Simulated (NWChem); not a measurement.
AlH5O; SMILES of its parts O.[AlH3]

```xyz
7

Al     0.0000     0.7927     0.0092
H      0.0032     1.2240     1.5440
H      1.3707     0.9124    -0.8179
H     -1.3740     0.9122    -0.8123
O      0.0000    -1.2649     0.0887
H      0.7811    -1.6173    -0.3711
H     -0.7812    -1.6170    -0.3709
```
Atoms are numbered in this order, from 1.

All runs: NWChem. Pople sets run with spherical d functions. Structure relaxed at the B3LYP/6-31G* (spherical d) level. Vertical excitations in the gas phase.

Problem. Predict the results for PBE/6-31+G*, TDA. Quantities: lowest excitation, singlet (eV); lowest state with f > 0.02, singlet (eV); lowest triplet (eV); orbital gap (eV).

Solution. 
| Property | Result |
|---|---|
| lowest excitation, singlet (eV) | 4.56 |
| lowest state with f > 0.02, singlet (eV) | 6.63 |
| lowest triplet (eV) | 4.42 |
| orbital gap (eV) | 4.51 |
